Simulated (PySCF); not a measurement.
Two species compared at the same levels of theory.

First species: C3HF7.
SMILES: `FC(F)C(F)(F)C(F)(F)F`

Second species: C3H6Si.
Atom-mapped SMILES: `[CH3:1][C:2]#[C:3][SiH3:4]` (hydrogens: H5, H6, H7 on C1; H8, H9, H10 on Si4)

Levels: B3LYP/def2-SVPD for dipole moment, HOMO energy, LUMO energy, HOMO–LUMO gap, static isotropic polarisability and electronic spatial extent ⟨r²⟩ about the centre of nuclear charge; TDDFT B3LYP/def2-SVPD for lowest singlet excitation; TDA B3LYP/def2-SVPD for lowest triplet excitation (Tamm–Dancoff); GFN2-xTB for rotational constant A and rotational constant C. Geometries: GFN2-xTB. All species are isolated and taken at one optimised geometry, non-relativistic unless stated; the electronic structure was computed with PySCF and density fitting.

The conformers computed, where there is a choice (atom-mapped SMILES and torsion angles):
- `[F:1][CH:2]([F:3])[C:4]([F:5])([F:6])[C:7]([F:8])([F:9])[F:10]`: F1–C2–C4–F5 65°, C2–C4–C7–F8 -60°

Values for the first species:

```
Dipole moment                                                     : 1.61 D
HOMO energy                                                       : -10.25 eV
LUMO energy                                                       : 0.18 eV
HOMO–LUMO gap                                                     : 10.43 eV
Lowest singlet excitation                                         : 9.11 eV
Lowest triplet excitation (Tamm–Dancoff)                          : 8.66 eV
Static isotropic polarisability                                   : 44.3 au
Electronic spatial extent ⟨r²⟩ about the centre of nuclear charge : 1119 bohr²
Rotational constant A                                             : 1.729 GHz
Rotational constant C                                             : 1.128 GHz
```

(1) Estimate the same properties for the second species, and the change in each.

Results:

(1) 
```
                                                         property       first      second  second less first
                                                    dipole moment      1.61 D      1.28 D            -0.33 D
                                                      HOMO energy   -10.25 eV    -7.44 eV           +2.81 eV
                                                      LUMO energy     0.18 eV     0.20 eV           +0.02 eV
                                                    HOMO–LUMO gap    10.43 eV     7.64 eV           -2.79 eV
                                        lowest singlet excitation     9.11 eV     6.05 eV           -3.06 eV
                         lowest triplet excitation (Tamm–Dancoff)     8.66 eV     5.07 eV           -3.59 eV
                                  static isotropic polarisability     44.3 au     64.7 au           +20.4 au
electronic spatial extent ⟨r²⟩ about the centre of nuclear charge  1119 bohr²   609 bohr²         -510 bohr²
                                            rotational constant A   1.729 GHz  56.086 GHz        +54.357 GHz
                                            rotational constant C   1.128 GHz   2.063 GHz         +0.935 GHz
```

On the first: No computed singlet falls in the visible range (750 to 380 nm, 1.65 to 3.26 eV); S1 lies 5.85 eV above its blue end. The principal polarisabilities are 43.4, 43.7 and 45.8 au; their mean is the isotropic value.

On the second: The polarisability is 9.59 Å³ as a volume (1 au = 0.148185 Å³), or 1.70 au for each of the 38 electrons. The 8 singlets span 6.05 to 7.44 eV, and their oscillator strengths add up to 0.01.

Time and hardware: of two timed runs behind this (TDDFT B3LYP/def2-SVPD; inputs of 10 to 11 atoms), the shorter needed 8.3 s of wall time and the longer 37 s, on one thread (processor not recorded).
